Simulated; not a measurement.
Hf(C5H4Me)2(CCH)2 (C₁₆H₁₆Hf). The state is a triplet with charge 0. Geometry PBE-D4/def2-SVP, that of the neutral singlet.

| atom | x (Å) | y (Å) | z (Å) |
| --- | --- | --- | --- |
| Hf1 | -0.2578 | -0.1898 | 0.0695 |
| C2 | -0.5002 | 1.0642 | -2.1581 |
| C3 | -0.3902 | 0.3329 | -3.4628 |
| C4 | -1.6986 | 1.2911 | -1.4076 |
| C5 | -1.3701 | 2.0282 | -0.2336 |
| C6 | 0.0411 | 2.2677 | -0.2489 |
| C7 | 0.5696 | 1.6803 | -1.4356 |
| H8 | 0.6090 | -0.1312 | -3.5742 |
| H9 | -0.5427 | 1.0261 | -4.3176 |
| H10 | -1.1504 | -0.4693 | -3.5310 |
| H11 | -2.6968 | 0.9347 | -1.6876 |
| H12 | -2.0764 | 2.3643 | 0.5358 |
| H13 | 0.6126 | 2.8259 | 0.5032 |
| H14 | 1.6223 | 1.6792 | -1.7410 |
| C15 | 0.9189 | -0.2306 | 2.3357 |
| C16 | 2.3284 | 0.2581 | 2.4998 |
| C17 | -0.2759 | 0.5390 | 2.4816 |
| C18 | -1.4016 | -0.3213 | 2.2913 |
| C19 | -0.9068 | -1.6366 | 2.0414 |
| C20 | 0.5152 | -1.5776 | 2.0526 |
| H21 | 3.0125 | -0.2520 | 1.7943 |
| H22 | 2.6916 | 0.0612 | 3.5312 |
| H23 | 2.4054 | 1.3494 | 2.3252 |
| H24 | -0.3155 | 1.6092 | 2.7211 |
| H25 | -2.4581 | -0.0284 | 2.3395 |
| H26 | -1.5146 | -2.5256 | 1.8417 |
| H27 | 1.1976 | -2.4148 | 1.8638 |
| C28 | -1.6662 | -1.6359 | -0.8349 |
| C29 | -2.3889 | -2.4707 | -1.4003 |
| H30 | -3.0063 | -3.2123 | -1.8923 |
| C31 | 1.6849 | -0.9537 | -0.6739 |
| C32 | 2.7458 | -1.4201 | -1.1170 |
| H33 | 3.6623 | -1.8417 | -1.5115 |

In the def2 sets Hf takes a core potential; there is no spin–orbit coupling. Single mean-field runs in def2-TZVP are fitted with def2-universal-jkfit. At PBE0-D4/def2-TZVP a singlet of charge 0 lies 3.44 eV below the triplet at the same geometry.

Task: Estimate the α-spin orbital energies around the gap (eV) with PBE-D4/def2-TZVP, r2SCAN-D4/def2-TZVP, PBE0-D4/def2-TZVP.

Result: 
```csv
orbital,PBE-D4/def2-TZVP,r2SCAN-D4/def2-TZVP,PBE0-D4/def2-TZVP
HOMO−5,-6.42,-6.65,-7.60
HOMO−4,-6.31,-6.50,-7.42
HOMO−3,-5.92,-6.12,-7.01
HOMO−2,-5.87,-6.09,-6.91
HOMO−1,-5.81,-5.97,-6.80
HOMO,-2.48,-2.56,-3.15
LUMO,-0.99,-0.81,-0.13
LUMO+1,-0.87,-0.65,0.07
LUMO+2,-0.80,-0.57,0.16
LUMO+3,-0.18,0.03,0.62
LUMO+4,-0.07,0.40,0.73
LUMO+5,0.21,0.57,1.14
β HOMO,-5.57,-5.64,-6.33
β LUMO,-5.48,-5.48,-5.19
```

Wall time of the runs with 33 atoms in the input: PBE-D4/def2-TZVP single point, 20 s; PBE0-D4/def2-TZVP single point, 21 s; r2SCAN-D4/def2-TZVP single point, 21 s. They ran on one NVIDIA H100 GPU, with 2 threads of AMD EPYC 7R13. Launch command: `dft run in.yaml --threads 2 --pin off --events-out ev --progress --plain --max-ram 32768MiB --backend cuda --devices 0, --max-vram 18GiB`. The times give a sense of scale, and aren't a controlled comparison. The hosts and some GPUs were shared with other jobs. The program was a development build.
